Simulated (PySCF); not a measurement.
C₄H₁₂Al₂F₂, neutral, multiplicity 1. Atoms are numbered in the order given.

```xyz
20

Al     0.0000     0.0000     1.4207
Al     0.0000     0.0000    -1.4207
F     -1.1879     0.0000     0.0000
C      0.0000     1.7520     2.2629
H      0.8852     1.8934     2.9053
H      0.0000     2.5655     1.5194
H     -0.8852     1.8934     2.9053
C      0.0000    -1.7520     2.2629
H      0.8852    -1.8934     2.9053
H     -0.8852    -1.8934     2.9053
H      0.0000    -2.5655     1.5194
F      1.1879     0.0000     0.0000
C      0.0000     1.7520    -2.2629
H      0.8852     1.8934    -2.9053
H     -0.8852     1.8934    -2.9053
H      0.0000     2.5655    -1.5194
C      0.0000    -1.7520    -2.2629
H      0.8852    -1.8934    -2.9053
H      0.0000    -2.5655    -1.5194
H     -0.8852    -1.8934    -2.9053
```

The structure is a stationary point at PBE0-D3(BJ)/def2-SVP. The isomer is the one that the SMILES or the coordinates give; other isomers of the formula were not compared.

These are TDDFT-LC-ωPBE/def2-SVP run with PySCF values and carry that method's errors.

Vertical excitations. Gas-phase values at a fixed geometry. State labels are in the subgroup D2h.

```json
[
 {"state": "S1", "symmetry": "B1g", "energy (eV)": "8.02", "λ (nm)": "155", "f": "0.000", "main pairs": "HOMO→LUMO+1 73 %, HOMO−1→LUMO+3 25 %"},
 {"state": "S2", "symmetry": "Au", "energy (eV)": "8.12", "λ (nm)": "153", "f": "0.000", "main pairs": "HOMO−1→LUMO+1 66 %, HOMO→LUMO+3 32 %"},
 {"state": "S3", "symmetry": "B3g", "energy (eV)": "8.43", "λ (nm)": "147", "f": "0.000", "main pairs": "HOMO−1→LUMO 54 %, HOMO→LUMO+2 38 %"},
 {"state": "S4", "symmetry": "B2u", "energy (eV)": "8.45", "λ (nm)": "147", "f": "0.489", "main pairs": "HOMO→LUMO 63 %, HOMO−1→LUMO+2 31 %"},
 {"state": "S5", "symmetry": "B2u", "energy (eV)": "9.30", "λ (nm)": "133", "f": "0.030", "main pairs": "HOMO→LUMO+5 66 %, HOMO−1→LUMO+8 14 %"},
 {"state": "S6", "symmetry": "B3g", "energy (eV)": "9.38", "λ (nm)": "132", "f": "0.000", "main pairs": "HOMO−1→LUMO+5 59 %, HOMO→LUMO+8 18 %, HOMO−1→LUMO 11 %"},
 {"state": "S7", "symmetry": "B1u", "energy (eV)": "9.41", "λ (nm)": "132", "f": "0.177", "main pairs": "HOMO−2→LUMO 42 %, HOMO−1→LUMO+4 30 %, HOMO−3→LUMO+2 14 %, HOMO→LUMO+6 11 %"},
 {"state": "S8", "symmetry": "Ag", "energy (eV)": "9.55", "λ (nm)": "130", "f": "0.000", "main pairs": "HOMO→LUMO+4 38 %, HOMO−3→LUMO 29 %, HOMO−2→LUMO+2 20 %, HOMO−1→LUMO+6 11 %"},
 {"state": "S9", "symmetry": "B2g", "energy (eV)": "9.82", "λ (nm)": "126", "f": "0.000", "main pairs": "HOMO−2→LUMO+1 81 %, HOMO−3→LUMO+3 16 %"},
 {"state": "S10", "symmetry": "B3g", "energy (eV)": "10.45", "λ (nm)": "119", "f": "0.000", "main pairs": "HOMO−1→LUMO+7 29 %, HOMO→LUMO+2 25 %, HOMO−1→LUMO 13 %, HOMO→LUMO+8 10 %"},
 {"state": "T1", "symmetry": "B1g", "energy (eV)": "7.59", "λ (nm)": "163", "f": "0", "main pairs": "HOMO→LUMO+1 68 %, HOMO−1→LUMO+3 27 %"},
 {"state": "T2", "symmetry": "Au", "energy (eV)": "7.67", "λ (nm)": "162", "f": "0", "main pairs": "HOMO−1→LUMO+1 62 %, HOMO→LUMO+3 32 %"},
 {"state": "T3", "symmetry": "B2u", "energy (eV)": "7.68", "λ (nm)": "161", "f": "0", "main pairs": "HOMO→LUMO 56 %, HOMO−1→LUMO+2 32 %"},
 {"state": "T4", "symmetry": "B3g", "energy (eV)": "7.71", "λ (nm)": "161", "f": "0", "main pairs": "HOMO−1→LUMO 50 %, HOMO→LUMO+2 37 %"}
]
```
Triplets are in the Tamm–Dancoff approximation, which puts them higher than full response would, so one can lie above its singlet here.
